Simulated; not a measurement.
A set of 12 reactions (hydrogenolysis), with CCSD(T)/CBS values in kJ/mol:

```csv
reaction,ΔE
`[F][InH][I]` + H₂ → `[InH2][I]` + H–F,44.6
`COC(O)C=N` + H₂ → `N=CCO` + CH₃OH,-52.1
`N[SiH2][Ga]([F])[SiH3]` + H₂ → `[F][GaH][SiH3]` + `N[SiH3]`,-7.2
`CC1[CH2][AlH][SiH2]1` + H₂ → `[CH2]1C[SiH2][AlH]1` + CH₄,-67.4
`[CH3][AlH][CH2]CCl` + H₂ → `C[CH2][AlH][CH3]` + HCl,-67.3
`C=C(F)NC` + H₂ → `C=CNC` + H–F,-84.2
`[NH2][Al]([OH])[CH]=O` + H₂ → `[NH2][AlH][CH]=O` + H₂O,116.9
`NBO[SiH3]` + H₂ → `BO[SiH3]` + NH₃,104.4
`OBC=S` + H₂ → `BC=S` + H₂O,109.4
`O=CO[SiH2][SiH3]` + H₂ → `O=CO[SiH3]` + SiH₄,-20.8
`[OH][AlH][SiH2]P` + H₂ → `[OH][AlH][SiH3]` + PH₃,4.6
`CB(F)[SiH2][AlH2]` + H₂ → `CBF` + `[AlH2][SiH3]`,-34.7
```

Isolated molecules relaxed with PBE0-D4/def2-TZVP; ΔE leaves out vibrations. CCSD(T)/CBS is the MP2 limit (def2-TZVPP, def2-QZVPP) plus CCSD(T) − MP2 in def2-TZVPP, frozen cores. This one scheme is used for every species. DFT in def2-TZVPP. B3LYP here is the variant with VWN-RPA as its local correlation; programs differ in this. def2 core potentials past Kr. For Ga, I, In outer-core shells are correlated without core-valence functions, which leaves a few kJ/mol of doubt a bond. Scalar relativity is left out up to krypton. Each species was taken in one conformer, which may not be the lowest. Close contacts that the SMILES don't draw, and that count in the energies: S···B 2.17 Å in `BC=S`.

Problem. Give the mean, mean absolute and largest difference (level minus CCSD(T)/CBS, kJ/mol) for: PBE-D4, PBE0-D4, B3LYP-D4, B2PLYP, PBE, r2SCAN, HF/def2-TZVPP, MP2/def2-TZVPP, SCS-MP2/def2-TZVPP, CCSD(T)/def2-TZVPP, MP2/def2-QZVPP, HF/CBS(def2), MP2/CBS(def2), CCSD/CBS(def2). (Estimate.)

Solution. The program gave:
```csv
level,mean,mean absolute,largest
PBE-D4,6.0,8.9,16.5
PBE0-D4,0.9,5.9,10.5
B3LYP-D4,2.3,3.4,13.4
B2PLYP,-2.6,5.6,-9.7
PBE,1.3,7.0,15.1
r2SCAN,4.3,6.3,20.7
HF/def2-TZVPP,-17.0,20.9,-36.4
MP2/def2-TZVPP,0.9,3.2,7.5
SCS-MP2/def2-TZVPP,-2.4,5.1,-12.3
CCSD(T)/def2-TZVPP,-1.5,3.4,-7.1
MP2/def2-QZVPP,1.7,2.9,7.6
HF/CBS(def2),-17.1,20.8,-37.1
MP2/CBS(def2),2.4,3.3,7.5
CCSD/CBS(def2),-4.1,4.5,-6.7
```

The largest T1 diagnostic in the set is 0.021, for `BC=S` (customary mark 0.02).

CCSD(T)/CBS is a level of theory with its own doubt, and the functionals carry their triple-zeta basis error, so these figures describe this set and don't rank the functionals.

Wall-clock times of runs on species here (2 to 14 atoms): PBE-D4/def2-TZVPP single point (35 runs), 0.1 to 7.5 s each on 2 to 4 threads, plus one NVIDIA H100 GPU for one of the runs; B3LYP-D4/def2-TZVPP single point (35 runs), 0.1 to 9.5 s each on 2 to 4 threads, plus one NVIDIA H100 GPU for one of the runs; PBE0-D4/def2-TZVP relaxation (35 runs), 0.15 s to 2.6 min each on 2 to 4 threads, plus one NVIDIA H100 GPU for one of the runs; PBE0-D4/def2-TZVP vibrational analysis (30 runs), 0.15 s to 3.2 min each on 2 to 4 threads. They ran on various AMD EPYC, Arm Neoverse and Intel Xeon processors (where recorded). Some hosts and some GPUs were shared, so the times are rough. The program was a development build.
